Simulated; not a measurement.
Stretching the Sn1–H2 bond in H4Sn (SMILES [SnH4]) (multiplicity 1 held, fragments rigid). Energies count from the point at 1.709 Å.
Geometry at that point (charge 0, multiplicity 1):
```
atom    x (Å)    y (Å)    z (Å)
----  -------  -------  -------
Sn     0.0000   0.0000   0.0000
H      1.3017   0.6999  -0.8572
H      0.6024  -0.8591   1.3484
H     -1.0572   1.2310   0.5349
H     -0.8469  -1.0719  -1.0261
```

R- and RO- levels are restricted; in cc, def2 and unpolarised 6-31G sets they are followed outwards from rest. U- levels take the lowest unrestricted solution at each point, which mixes spins at long bonds. Active spaces are followed from a long bond inwards. Curves can end on different states.

Correlated levels freeze the cores. Filled d and f shells under p-block atoms count as core.

The values were computed with an electronic-structure code. Each number belongs to the level named beside it. In def2 rows elements past Kr take small-core potentials, without spin–orbit coupling.

```csv
level,energy at R = 5.467 Å (kJ/mol)
U-r2SCAN/def2-TZVPP,322.0
R-wB97X-V/def2-TZVPP,___
U-MP2/def2-TZVPP,316.3
R-CCSD/def2-TZVPP,365.3
U-CCSD/def2-TZVPP,327.8
R-CCSD(T)/def2-TZVPP,290.5
"SC-NEVPT2 on CASSCF(2,2)/def2-TZVPP",317.7
"FIC-NEVPT4(SD) on CASSCF(2,2)/def2-TZVPP",328.3
"FIC-MRCISD+Q on CASSCF(2,2)/def2-TZVPP",330.5
```

At this length restricted coupled cluster has broken down: beside the multireference rows R-CCSD ends too high and R-CCSD(T) too low, which is a failure of the method on a closed-shell reference and not the bond's true energy.

Some entries are withheld; supply them.


- R-wB97X-V/def2-TZVPP, energy at R = 5.467 Å (kJ/mol): 614.2

Doubts at one or more of the structures used: a spin-contaminated determinant (U-r2SCAN/def2-TZVPP, U-MP2/def2-TZVPP, U-CCSD/def2-TZVPP); a restricted determinant that unrestricted orbitals would lower (R-wB97X-V/def2-TZVPP, R-CCSD/def2-TZVPP, R-CCSD(T)/def2-TZVPP); other coupled-cluster roots lie near (R-CCSD/def2-TZVPP, R-CCSD(T)/def2-TZVPP); T1 above 0.05 (R-CCSD/def2-TZVPP, R-CCSD(T)/def2-TZVPP).
